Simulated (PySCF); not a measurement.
# Gas-phase acidity of `ClB1Oc2ccccc2O1` (C6H4BClO2)

Parent: `ClB1Oc2ccccc2O1` (C6H4BClO2). Non-hydrogen atoms are numbered in `[Cl:1][B:2]1[O:3][c:4]2[cH:5][cH:6][cH:7][cH:8][c:9]2[O:10]1`.

Level of theory: PBE0-D3(BJ)/ma-def2-SVP single points in PySCF, grid level 2; every species was optimised with PBE0-D3(BJ)/def2-SVP. The prefix ma- adds one diffuse s and one diffuse p function on all atoms but H. Zero-point and thermal terms (298.15 K, 1 bar) come from unscaled GFN2-xTB harmonic frequencies, with soft modes damped to free rotors in the entropy. These were taken at the GFN2-xTB minima.

```
                site             product  ΔH(acid) / eV  ΔG(acid) / eV  gas share  above best in acetone / eV
C5 (aromatic carbon)  ClB1Oc2[c-]cccc2O1          16.57          16.21   > 99.9 %                       0.000
C6 (aromatic carbon)  ClB1Oc2c[c-]ccc2O1          16.97          16.60    < 0.1 %                       0.380
```

ΔH and ΔG refer to AH → A⁻ + H⁺ in the gas phase. Shares are Boltzmann weights among the listed products; an error of 10 kJ/mol changes a ratio about 56-fold. Sites whose products fell apart, merged with another or lost in a GFN2-xTB screen aren't listed. Values in solvent are IEF-PCM free energies relative to the most favourable product.

Among these, C5 (aromatic carbon) wins by 0.39 eV in gas-phase free energy over C6.

In acetone the product from C5 is solvated 2.13 eV more strongly than the parent (electrostatics only).

Caveats: structures of the anions come from def2-SVP, which lacks diffuse functions; ma-def2-SVP is a small basis, whose errors can reach tens of kJ/mol.

Structures, frequencies and single points took 4.2 min of wall time on 1 thread of Intel Xeon Platinum 8488C (shared host), launched as `OMP_NUM_THREADS=1 python redox_run.py task.json out`.
